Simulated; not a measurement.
Isolated molecules relaxed with PBE0-D4/def2-TZVP; ΔE leaves out vibrations. CCSD(T)/CBS is the MP2 limit (def2-TZVPP, def2-QZVPP) plus CCSD(T) − MP2 in def2-TZVPP, frozen cores. Functionals use def2-TZVPP. B3LYP here is the variant with VWN-RPA as its local correlation; programs differ in this. For Se outer-core shells are correlated without core-valence functions, which leaves a few kJ/mol of doubt a bond. Scalar relativity is left out up to krypton. One conformer a species, not always the lowest.

Reaction (redistribution): `O[SiH2]B(F)Cl` + `CC(=N)[SeH]` → `CB(F)[SiH2]O` + `N=C(Cl)[SeH]`

Question: Is it downhill or uphill in electronic energy at CCSD(T)/CBS, and by how much? (An estimate is asked.)

Answer: the program gave: Uphill: ΔE = +31.2 kcal/mol.

Question: What do these levels give: B2PLYP, r2SCAN, B3LYP, CCSD(T)/def2-TZVPP, HF/def2-QZVPP, MP2/def2-QZVPP? (An estimate is asked.)

Answer: the program gave: B2PLYP 30.5, r2SCAN 30.2, B3LYP 29.5, CCSD(T)/def2-TZVPP 31.4, HF/def2-QZVPP 33.1, MP2/def2-QZVPP 31.6 kcal/mol.

Largest T1 diagnostic among the species: 0.013.

In def2-TZVPP, CCSD(T) changes the Hartree–Fock value by −1.7 kcal/mol (the triples alone add −0.2 kcal/mol) and MP2 changes it by −1.4 kcal/mol. From PBE to PBE0 (25 % exact exchange), in def2-TZVPP and without D4, ΔE moves by +1.4 kcal/mol.

Wall times of runs on species here (6 to 11 atoms): PBE0-D4/def2-TZVPP single point (4 runs), 2.2 to 4.3 s each; MP2/def2-QZVPP single point (4 runs), 16 to 28 s each; PBE0-D4/def2-TZVP vibrational analysis (3 runs), 84 s to 2.8 min each; CCSD(T)/def2-TZVPP single point (4 runs), 86 s to 2.6 min each. They ran on 2 to 4 threads of Arm Neoverse V1 or Arm Neoverse V2. The hosts were shared with other jobs. The program was a development build.
